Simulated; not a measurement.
One change: `[SiH3]C1=NC1` becomes `[SH][GeH2][C]1=NC1`.

PBE0-D4/def2-TZVP geometries, multiplicity 1. Each molecule was computed in one conformer, which needn't be the lowest.

Scalar relativity is left out up to krypton.

```
                                        property  `[SiH3]C1=NC1`
              LUMO energy (PBE0/def2-TZVPP) / eV           -1.13
             LUMO energy (B3LYP/def2-TZVPP) / eV           -1.35
           HOMO–LUMO gap (B3LYP/def2-TZVPP) / eV            6.07
            HOMO–LUMO gap (PBE0/def2-TZVPP) / eV            6.53
size of the dipole moment (B3LYP/def2-TZVPP) / D            2.12
             HOMO energy (B3LYP/def2-TZVPP) / eV           -7.43
```

Q: What does the change do to each property? (Best estimate.)

A: Computed: 
| property | `[SH][GeH2][C]1=NC1` | shift |
| --- | --- | --- |
| LUMO energy (PBE0/def2-TZVPP) / eV | -1.07 | 0.06 |
| LUMO energy (B3LYP/def2-TZVPP) / eV | -1.31 | 0.04 |
| HOMO–LUMO gap (B3LYP/def2-TZVPP) / eV | 5.93 | -0.14 |
| HOMO–LUMO gap (PBE0/def2-TZVPP) / eV | 6.42 | -0.11 |
| size of the dipole moment (B3LYP/def2-TZVPP) / D | 2.32 | 0.20 |
| HOMO energy (B3LYP/def2-TZVPP) / eV | -7.24 | 0.19 |

With PBE0 the HOMO rises by 0.16 eV and the LUMO rises by 0.06 eV, so the gap narrows by about 0.10 eV. PBE moves the HOMO by 0.12 eV and ωB97M-V by 0.22 eV. Dipoles are sizes alone; their direction can turn.

B3LYP here is the variant with VWN-RPA as its local correlation; programs differ in this.

Positive LUMOs are unbound, so they and the gaps depend on the basis.

Wall-clock times of runs on species here (9 to 10 atoms): PBE0-D4/def2-TZVPP single point (2 runs), 1.7 to 3.8 s each on 2 to 4 threads; B97M-V/def2-TZVPP single point, 4.2 s on 2 threads; PBE0-D4/def2-TZVP vibrational analysis, 68 s on 2 threads; PBE0-D4/def2-TZVP relaxation (2 runs), 11 s to 3.6 min each on 2 to 4 threads. They ran on Arm Neoverse V1 or Intel Xeon 6975P-C. The hosts were shared, so the times are rough. The program was a development build.
